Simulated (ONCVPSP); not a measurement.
## Building the ONCV potential for antimony (LDA (Perdew-Wang 92), fully relativistic).

ONCVPSP 4.0.1 input, shortened (lines: element, Z, core and valence counts, functional; n l f; lmax; l rc ep ncon nbas qcut; lloc lpopt rc5 dvloc0; l nproj debl; icmod fcfact rcfact), LDA (Perdew-Wang 92), fully relativistic:

```
  Sb 51.00    8    3  -001012      upf
    1    0    2.00
    2    0    2.00
    2    1    6.00
    3    0    2.00
    3    1    6.00
    3    2   10.00
    4    0    2.00
    4    1    6.00
    4    2   10.00
    5    0    2.00
    5    1    3.00
    2
    0    2.00    0.00    3    7    2.80
    1    2.15    0.00    4    7    3.40
    2    1.50    0.00    4    8    8.70
    4    5    1.00    3.00
    0    2    3.50
    1    2    1.10
    2    2    1.10
    3    2.00    1.05
```

Open shells are filled in proportion to 2j + 1.

In the d channel the program set the typed energies aside and used -1.214, 0.250 Ha (j = l + 1/2; the other j can differ).

All-electron outer shells of the reference configuration (LDA (PZ), scalar-relativistic, ld1.x):

```
shell  level (eV)  outermost node (bohr)  outermost maximum (bohr)
   4s     -148.49                   0.39                      0.73
   4p     -101.60                   0.39                      0.76
   4d      -33.55                   0.38                      0.84
   5s      -13.09                   0.95                      1.88
   5p       -5.00                   1.04                      2.32
```

What the tests gave:

```json
{"Cutoffs needed": "34 Ha and 47 Ha (the cutoffs (Ha) at which the residual kinetic energy of the hardest occupied pseudo-wave falls to 1 and 0.1 mHa per electron)", "Ghost test": "ghosts flagged at negative energy: s at -96.6 eV, p3/2 at -12.3 eV, p1/2 at -3.9 eV; no localised positive-energy state flagged; a true bound ghost makes a file unfit for plane-wave use", "Configuration tests": "4 of 4 tests not solved or not reliable", "rms error of d²Exc/dni dnj": "7.16 mHa without and 6.34 mHa with the model core"}
```

Generation and tests took about 5.2 s on one core of a shared server CPU.
